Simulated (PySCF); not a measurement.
Cartesian coordinates in Å; atom numbers follow the order of the lines, from 1:
```xyz
22

C    -2.761    1.130   -0.594
C    -1.352    0.796   -0.224
P    -0.205    2.044    0.424
C     1.122    0.807    0.465
Si    2.868    1.255    0.991
C     0.617   -0.421    0.190
C     1.402   -1.690    0.235
C    -0.784   -0.433   -0.196
C    -1.477   -1.706   -0.559
H    -2.912    2.208   -0.567
H    -3.468    0.668    0.098
H    -2.990    0.773   -1.598
H     0.129    2.605   -0.813
H     3.819    0.818   -0.039
H     2.931    2.710    1.137
H     3.209    0.611    2.264
H     1.368   -2.194   -0.731
H     2.439   -1.492    0.492
H     0.980   -2.367    0.978
H    -1.404   -2.422    0.259
H    -2.527   -1.529   -0.773
H    -1.015   -2.154   -1.439
```

- shielding tensors at PBE0/pcSseg-1 (GIAO)
- GFN2-xTB geometry
- program: PySCF 2.14.0 with density-fitted response routines
- equivalent nuclei averaged, non-relativistic Hamiltonian, single conformer, isolated molecule

Q: List the cross peaks expected in HSQC, COSY and HMBC spectra.

A: 

HSQC (one-bond C–H):
| δH | δC |
| --- | --- |
| 2.33 (H17/H18/H19) | 22.2 (C7) |
| 2.31 (H10/H11/H12) | 16.7 (C1) |
| 2.14 (H20/H21/H22) | 16.0 (C9) |

HMBC (two and three bonds, from the bond graph):
| δH | δC |
| --- | --- |
| 4.96 (H13) | 169.6 (C6), 155.6 (C2), 152.8 (C8), 126.7 (C4), 16.7 (C1) |
| 4.41 (H14/H15/H16) | 169.6 (C6), 126.7 (C4) |
| 2.33 (H17/H18/H19) | 169.6 (C6), 152.8 (C8), 126.7 (C4) |
| 2.31 (H10/H11/H12) | 155.6 (C2), 152.8 (C8) |
| 2.14 (H20/H21/H22) | 169.6 (C6), 155.6 (C2), 152.8 (C8) |

No COSY cross peaks are expected.

Chemical shifts δ = σref − σ; ¹H, ¹³C vs TMS, all at this level.

Short H···H contacts in this conformer between protons four or more bonds apart (candidates for NOE cross peaks, intensity ∝ r⁻⁶): H17···H22 2.49 Å, H12···H21 2.49 Å, H14···H18 2.74 Å.

Shifts are as computed. Against solution values, carbons near 30 ppm lie about +3 ppm off and those near 130 ppm about +5 ppm. Of 1211 compounds with measured shifts, 218 miss one by over three times the rms of a fit or turn the order of signals round; such compounds aren't used in these exercises.

Cost: the PBE0/pcSseg-1 NMR shielding run behind this (22 atoms in its input) took 50 s of wall time on one thread (processor not recorded).
